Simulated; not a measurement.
Cl3+, 14 electrons, occupied as [Ne] 3s2 3p2 (the NIST ground configuration).

Method: Dirac Kohn-Sham, PBEsol, spin-unpolarised, spherical densities, finite nucleus; open shells are shared between the two j in proportion to 2j + 1; Fermi nuclear charge, rms radius 3.3654 fm; computed with a radial shooting solver on a logarithmic mesh with Libxc functionals.

Energy parts (hartree):
| part | energy |
|---|---|
| total | -457.89410 |
| kinetic | 460.30013 |
| electron-nucleus | -1071.07183 |
| Hartree | 178.99162 |
| exchange-correlation | -26.11402 |

Orbitals (lengths in bohr, moments of r in powers of bohr; r(max) is where P^2 peaks; r(90%) holds 90 % of the orbital's charge):
| orbital | occ. | eigenvalue (hartree) | r(90%) | r(max) | <r> | <r^4> | small-component weight |
|---|---|---|---|---|---|---|---|
| 1s1/2 | 2 | -102.6418 | 0.163 | 0.05952 | 0.09106 | 0.0003213 | 3.65e-03 |
| 2s1/2 | 2 | -10.91534 | 0.694 | 0.3619 | 0.4437 | 0.09848 | 5.75e-04 |
| 2p1/2 | 2 | -8.73032 | 0.671 | 0.3000 | 0.4043 | 0.08830 | 5.54e-04 |
| 2p3/2 | 4 | -8.66770 | 0.675 | 0.3018 | 0.4066 | 0.09006 | 5.50e-04 |
| 3s1/2 | 2 | -2.16019 | 2.07 | 1.228 | 1.396 | 7.768 | 1.11e-04 |
| 3p1/2 | 0.666667 | -1.66045 | 2.29 | 1.306 | 1.513 | 11.49 | 9.48e-05 |
| 3p3/2 | 1.33333 | -1.65366 | 2.29 | 1.311 | 1.518 | 11.64 | 9.44e-05 |

The highest occupied level is 3p3/2 at -44.998 eV. The electron density at the nucleus is 3589 e/bohr^3. The density falls to 0.001 e/bohr^3 at r = 3.05 bohr.

Cost: the calculation behind this took 0.08 s (wall time) on one thread (processor not recorded).
